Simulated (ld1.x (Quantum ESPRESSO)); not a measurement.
## Pseudopotential generation for B (Z = 5): ultrasoft, revPBE, scalar-relativistic.

```json
{
  "Element": "boron",
  "Generator": "ld1.x (Quantum ESPRESSO) 7.5",
  "Type": "ultrasoft",
  "Functional": "revPBE",
  "Relativity": "scalar-relativistic",
  "Frozen core": "[He]",
  "Valence charge": "3",
  "Reference configuration": "2s2 2p0.75 (charge +0.25)",
  "Partial waves": "2s (bound): rcut 0.30, rcutus 0.40 bohr; 2s channel at -0.45 Ry: rcut 0.30, rcutus 0.40 bohr; 2p (bound): rcut 3.25, rcutus 3.75 bohr; 2p channel at 0.65 Ry: rcut 3.25, rcutus 3.75 bohr",
  "Local potential": "all-electron potential smoothed inside 0.80 bohr (lloc = -1)",
  "Core correction": "Bessel-smoothed model core inside 0.25 bohr",
  "Augmentation charge": "built from norm-conserving waves at rcut, not smoothed further"
}
```

All-electron outer shells of the reference configuration (revPBE, scalar-relativistic, ld1.x):

| shell | level (eV) | outermost node (bohr) | outermost maximum (bohr) |
| --- | --- | --- | --- |
| 1s | -183.53 | – | 0.21 |
| 2s | -11.71 | 0.46 | 1.50 |
| 2p | -5.70 | – | 1.55 |

(1) Is a potential produced?

## Answers

(1) No. ld1.x (Quantum ESPRESSO) 7.5 stopped with "run_pseudo: Errors in PS-KS equation": the pseudo-atom solver did not find the valence states with the expected number of nodes, which is the usual sign of a ghost state. The 2s radius of 0.30 bohr lies inside the outermost node of the all-electron wave at 0.46 bohr. Before that it printed "Warning: n=1, l=0 expected 0 nodes, found 1".

Cost: the run behind this lasted 0.29 s of wall time on one thread (processor not recorded).
